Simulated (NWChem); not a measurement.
```csv
,SMILES,formula,geometry optimised at
A,[Cl][SbH][Cl],SbHCl2,PBE0/def2-SVP
B,[Cl][Sb]([Cl])[Br],SbBrCl2,PBE0/def2-SVP
C,F[SiH](C)F,CH4F2Si,PBE0/def2-SVP
D,CC(F)F,C2H4F2,PBE0/def2-SVP
```

Task: Rank by vertical ionisation energy (ΔSCF), lowest first, as NWChem gives it at PBE0/def2-SVP; def2 core potentials past Kr.

Result: A (10.02 eV), B (10.27 eV), C (11.81 eV), D (12.18 eV)
